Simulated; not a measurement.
All-electron atom: Am LIII in [Kr] 4d7. Calculated with a radial shooting solver on a logarithmic mesh with Libxc functionals: Dirac Kohn-Sham, PBE, spin-unpolarised, spherical densities, finite nucleus; open shells are shared between the two j in proportion to 2j + 1; Fermi nuclear charge, rms radius 5.9048 fm.

Normalised radial functions P(r) = r R(r) (large component), r in bohr:

| r | 3d5/2 | 4d5/2 |
|---|---|---|
| 0.0009653 | 0.0001 | 0.0000 |
| 0.001217 | 0.0001 | 0.0001 |
| 0.001547 | 0.0002 | 0.0002 |
| 0.001967 | 0.0005 | 0.0003 |
| 0.002501 | 0.0009 | 0.0006 |
| 0.003179 | 0.0018 | 0.0012 |
| 0.004009 | 0.0035 | 0.0023 |
| 0.005097 | 0.0069 | 0.0045 |
| 0.006479 | 0.0133 | 0.0088 |
| 0.008237 | 0.0254 | 0.0167 |
| 0.01047 | 0.0478 | 0.0314 |
| 0.01321 | 0.0866 | 0.0569 |
| 0.01679 | 0.1567 | 0.1027 |
| 0.02134 | 0.2759 | 0.1799 |
| 0.02713 | 0.4690 | 0.3035 |
| 0.03449 | 0.7631 | 0.4879 |
| 0.04349 | 1.1603 | 0.7274 |
| 0.05529 | 1.6757 | 1.0137 |
| 0.07029 | 2.2275 | 1.2622 |
| 0.08936 | 2.6737 | 1.3308 |
| 0.1136 | 2.8288 | 1.0442 |
| 0.1444 | 2.5604 | 0.3031 |
| 0.1821 | 1.9361 | -0.7236 |
| 0.2315 | 1.1477 | -1.6996 |
| 0.2943 | 0.5064 | -2.0884 |
| 0.3741 | 0.1541 | -1.7153 |
| 0.4756 | 0.0293 | -0.9510 |
| 0.5998 | 0.0034 | -0.3520 |
| 0.7625 | 0.0002 | -0.0737 |
| 0.9694 | 0.0000 | -0.0078 |

3d5/2: eigenvalue -6432.2 eV, 0 radial nodes, <r> = 0.133 bohr, 90 % of the charge inside 0.205 bohr. 4d5/2: eigenvalue -3065.8 eV, 1 radial node at r = 0.155 bohr, <r> = 0.302 bohr, 90 % of the charge inside 0.439 bohr.

The run behind this needed 0.1 s of wall time on one thread (processor not recorded).
